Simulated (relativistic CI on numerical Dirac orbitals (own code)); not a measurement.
# Sensitivity of the levels of Rn⁶⁸⁺ to α and to the nuclear radius

Calculated at this level of theory: Dirac-Coulomb-Breit CI, orbitals from a KLI potential per configuration, derivatives by finite differences, unscaled Slater integrals, QED left out (own radial code, finite nucleus).

Configuration list (outside the closed core [Ne]): 3s2.3p6, 3s2.3p5.3d, 3s.3p6.3d, 3p6.3d2, 3p5.3d3. Double excitations out of closed p, d and f shells are left out; levels of such configurations are missing from the list, as are those of other unlisted configurations, and high levels can miss mixing partners.

With x = (α/α₀)² − 1 an excitation energy changes as ω = ω₀ + qx; K = 2q/ω₀ is the relative enhancement. Terms are leading LS components, so labels can repeat. The field-shift factor is F = δν/δ⟨r²⟩ for the transition from the lowest level.

Lowest level 3s2.3p6 1S_0.

```csv
Level,ω₀ (cm⁻¹),q (cm⁻¹),K,F (GHz/fm²)
3s2.3p5.3d 3P°_0,2342449,197000,0.168,56.1
3s2.3p5.3d 3P°_1,2462261,213100,0.173,57.9
3s2.3p5.3d 3F°_3,2488203,184000,0.148,56.9
3s2.3p5.3d 3D°_2,2532534,194500,0.154,57.6
3s2.3p5.3d 3F°_4,3685455,1.487e+06,0.807,119
3s2.3p5.3d 1D°_2,3742092,1.499e+06,0.801,118
3s2.3p5.3d 3D°_3,3850907,1.499e+06,0.778,121
3s2.3p5.3d 1P°_1,4142230,1.527e+06,0.737,110
3s2.3p5.3d 3F°_2,8250990,7.88e+06,1.91,-2270
3s2.3p5.3d 3D°_1,8618476,7.927e+06,1.84,-2280
3s2.3p5.3d 3P°_2,9536188,9.203e+06,1.93,-2210
3s2.3p5.3d 3F°_3,9585222,9.204e+06,1.92,-2220
3s.3p6.3d 3D_1,10582496,8.554e+06,1.62,-25300
3s.3p6.3d 3D_2,10652410,8.571e+06,1.61,-25300
3s.3p6.3d 3D_3,11848727,9.858e+06,1.66,-25200
3s.3p6.3d 1D_2,11986853,9.889e+06,1.65,-25300
3p6.3d2 3F_2,21329252,1.712e+07,1.61,-50600
3p6.3d2 3P_0,21578347,1.715e+07,1.59,-50500
3p6.3d2 3F_3,22556585,1.843e+07,1.63,-50500
3p6.3d2 3P_2,22665383,1.843e+07,1.63,-50500
3p6.3d2 1G_4,22695912,1.843e+07,1.62,-50500
3p6.3d2 3P_1,22719864,1.845e+07,1.62,-50500
3p5.3d3 3D°_2,23703328,1.732e+07,1.46,-50400
```

At this charge energies of transitions that change n are usually good to better than 1 %, and those within a shell (Δn = 0) to a few per cent.
